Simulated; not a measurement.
Values are calculated unless marked as measured or tabulated.
Exchange energies: the exact (Fock) value of the Kohn-Sham orbitals and density-functional approximations, as 100 (|E| - |E exact|)/|E exact|, negative where the magnitude is too small. Species: Pa55+ [Kr]; Si4+ [Ne]; Am77+ [Ar]; Be [He] 2s2. Level of theory: non-relativistic Kohn-Sham, PBE, spin-polarised, spherical densities, point nucleus (a radial shooting solver on a logarithmic mesh with Libxc functionals). Every spin shell is full or empty, so the densities are truly spherical. Functionals are evaluated on that one density, not self-consistently.

\begin{tabular}{lrrrr}
functional & Pa55+ & Si4+ & Am77+ & Be \\ \hline
exact (hartree) & -303.852 & -19.1713 & -210.293 & -2.65953 \\
LDA & -4.72 & -8.59 & -6.29 & -13.15 \\
B88 & +0.07 & -0.09 & +0.24 & -0.16 \\
RPBE & -0.19 & -0.04 & +0.06 & +0.68 \\
PW86 & -0.23 & +0.40 & +0.29 & +0.74 \\
OPTX & +1.45 & -0.03 & +0.84 & +0.06 \\
WC & -0.81 & -1.83 & -1.03 & -3.08 \\
AM05 & -4.35 & -7.36 & -5.57 & -10.31 \\
B86b & +0.02 & -0.05 & +0.21 & -0.10 \\
APBE & +0.31 & +0.46 & +0.61 & +0.62 \\
TPSS & -0.34 & +0.22 & +0.14 & +0.50 \\
r2SCAN & -0.18 & +0.10 & -0.03 & -0.22 \\
Tao-Mo & -0.83 & -0.13 & -0.42 & +0.65 \\
MVS & -0.03 & -0.15 & -0.14 & -0.32 \\
\end{tabular}

Timing: 4 timed runs behind this needed 0.07 to 0.13 s of wall time each, on one thread (processor not recorded).
